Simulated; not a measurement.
Family: Ge29H36 with surface Ge-H replaced by Ge-CH3. Gas-phase values, no solvent. Each species was relaxed from one start; no search for lower structures was made at this level.

These are PBE-D3(BJ)/def2-SVP values and carry that method's errors.

```json
[
 {"species": "0 of 12 monohydride sites (Ge29H36 nanodot)", "HOMO (eV)": "-5.91", "vertical ionisation energy (Delta-SCF) (eV)": "?", "HOMO–LUMO gap (eV)": "?", "dipole moment (D)": "0.00"},
 {"species": "2 of 12 monohydride sites (Ge29H34(CH3)2 nanodot, groups spread as far apart as possible)", "HOMO (eV)": "-5.81", "vertical ionisation energy (Delta-SCF) (eV)": "7.11", "HOMO–LUMO gap (eV)": "3.85", "dipole moment (D)": "–"},
 {"species": "6 of 12 monohydride sites (Ge29H30(CH3)6 nanodot, groups spread as far apart as possible)", "HOMO (eV)": "?", "vertical ionisation energy (Delta-SCF) (eV)": "–", "HOMO–LUMO gap (eV)": "3.82", "dipole moment (D)": "1.23"},
 {"species": "9 of 12 monohydride sites (Ge29H27(CH3)9 nanodot, groups spread as far apart as possible)", "HOMO (eV)": "-5.57", "vertical ionisation energy (Delta-SCF) (eV)": "–", "HOMO–LUMO gap (eV)": "3.79", "dipole moment (D)": "1.73"}
]
```

### Question
Complete the blanks.

### Answer

- 0 of 12 monohydride sites (Ge29H36 nanodot), vertical ionisation energy (Delta-SCF) (eV): 7.20
- 0 of 12 monohydride sites (Ge29H36 nanodot), HOMO–LUMO gap (eV): 3.88
- 6 of 12 monohydride sites (Ge29H30(CH3)6 nanodot, groups spread as far apart as possible), HOMO (eV): -5.66
